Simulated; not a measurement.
Dynamic dipole polarisability and lines of the lawrencium ion Lr2+, [Rn] 5f14 7s1. Calculated with a radial shooting solver on a logarithmic mesh with Libxc functionals: scalar-relativistic Kohn-Sham, LDA (Slater exchange, Perdew-Wang correlation), spin-polarised, spherical densities, finite nucleus; open shells are filled with parallel spins first (spin-orbit coupling, left out, can overturn this in heavy ions); Fermi nuclear charge, rms radius of each element as measured or else 0.836 A^(1/3) + 0.57 fm. Time-dependent linear response with the Hartree and adiabatic LDA kernel, continuum included through the Sternheimer equations, no spin-orbit coupling, so fine structure and intercombination lines are absent. Lines are the poles of the dipole polarisability below minus the highest occupied eigenvalue, found on a grid refined at the orbital gaps; the lowest seven at most are given, and weak or close lines can be missed. The first line takes the name of the lowest orbital gap if no other gap lies below it; otherwise a line is named after a gap within 0.6 % of it, if that gap stands alone.

| photon energy (eV) | alpha (bohr^3) |
|---|---|
| 0 | 23.03 |
| 0.934 | 23.35 |
| 2.179 | 24.90 |
| 3.424 | 28.51 |
| 4.670 | 37.05 |
| 5.915 | 67.91 |
| 7.160 | -236.1 |
| 8.405 | -27.53 |
| 9.650 | -9.484 |
| 10.896 | -2.102 |
| 12.141 | 18.45 |
| 13.386 | 14.37 |
| 14.631 | -21.91 |
| 15.877 | -2.939 |
| 17.122 | -0.7495 |
| 18.367 | 1.284 |

Lines (eV, oscillator strength): 6.928 (179.0 nm, 7s-7p), f = 1.07; 12.152 (102.0 nm, unassigned), f = 0.00561; 14.204 (87.29 nm, unassigned), f = 0.369; 16.028 (77.35 nm, 7s-9p), f = 0.00525. Higher lines, where found, are left out when the end of the mesh affects them. Those listed give 78 % of the static polarisability (sum of f/w^2). Orbital energy gaps for comparison: 7s-7p 6.936 eV; 5f-6d 12.368 eV; 5f-6d down 12.950 eV; 7s-8p 13.867 eV; 7s-9p 16.061 eV. At laser wavelengths: 1550 nm 23.26, 1064 nm 23.53, 780 nm 23.98, 532 nm 25.20, 355 nm 28.80, 266 nm 36.96, 193 nm 124.9 bohr^3.

Cost: the calculation behind this needed 15 s of wall time on one thread (processor not recorded).
